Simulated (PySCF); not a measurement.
**Spin-rotation constants: SMILES FC1=C(C#N)CC(=O)O1, C₅H₂FNO₂**

Molfile (atoms numbered from 1):
```
C5H2FNO2
     RDKit          3D

 11 11  0  0  0  0  0  0  0  0999 V2000
    3.1019   -0.8440   -0.3507 N   0  0  0  0  0  0  0  0  0  0  0  0
    2.0373   -0.4476   -0.2031 C   0  0  0  0  0  0  0  0  0  0  0  0
    0.7210    0.0018   -0.0310 C   0  0  0  0  0  0  0  0  0  0  0  0
    0.3005    1.2307    0.3082 C   0  0  0  0  0  0  0  0  0  0  0  0
    0.9976    2.3127    0.5616 F   0  0  0  0  0  0  0  0  0  0  0  0
   -1.0406    1.3685    0.4001 O   0  0  0  0  0  0  0  0  0  0  0  0
   -1.6227    0.1514    0.1037 C   0  0  0  0  0  0  0  0  0  0  0  0
   -2.7974   -0.0107    0.1079 O   0  0  0  0  0  0  0  0  0  0  0  0
   -0.5129   -0.8381   -0.2008 C   0  0  0  0  0  0  0  0  0  0  0  0
   -0.6242   -1.2381   -1.2116 H   0  0  0  0  0  0  0  0  0  0  0  0
   -0.5550   -1.6839    0.4898 H   0  0  0  0  0  0  0  0  0  0  0  0
  1  2  3  0
  2  3  1  0
  3  4  2  0
  4  5  1  0
  4  6  1  0
  6  7  1  0
  7  8  2  0
  7  9  1  0
  9  3  1  0
  9 10  1  0
  9 11  1  0
M  END
```

Level of theory: GIAO KT3/pcSseg-1 magnetisability, rotational g tensor and spin-rotation constants, non-relativistic, gas phase in PySCF. Geometry: GFN2-xTB.

Question: Give the nuclear spin-rotation constants along the inertial axes (H = +C I·J) beside the isotropic shieldings.

Answer: Rotational constants 3.0963, 1.2854, 0.9135 GHz. A star marks the isotopologue with that one atom substituted, in its own axes.
| atom | isotope | Caa (kHz) | Cbb (kHz) | Ccc (kHz) | mean (kHz) | σ (ppm) |
| --- | --- | --- | --- | --- | --- | --- |
| N1 | 14N | 0.178 | 0.253 | 0.209 | 0.213 | -38.8 |
| F5 | 19F | 5.656 | 1.708 | 0.687 | 2.683 | 244.2 |
| H10 | 1H | -0.350 | -0.055 | -0.019 | -0.141 | 28.2 |
| H11 | 1H | -0.350 | -0.055 | -0.019 | -0.141 | 28.2 |
| C2 | 13C* | 0.101 | 0.496 | 0.367 | 0.321 | 81.7 |
| C3 | 13C* | 0.859 | 0.276 | 0.133 | 0.422 | 122.2 |
| C4 | 13C* | 1.465 | 0.441 | 0.255 | 0.720 | 19.9 |
| O6 | 17O* | -1.291 | -0.339 | -0.171 | -0.600 | 43.8 |
| C7 | 13C* | 0.844 | 0.654 | 0.259 | 0.585 | 26.5 |
| O8 | 17O* | -1.726 | -0.722 | -0.072 | -0.840 | -92.5 |
| C9 | 13C* | 0.462 | 0.251 | 0.174 | 0.295 | 144.4 |

For the geometry as given, no vibrational averaging.

Run time: the PySCF run behind this (11 atoms in its input) took 35 s of wall time on one thread of Arm Neoverse V1, with a peak memory of 0.55 GiB. The host was shared, so the time is rough.
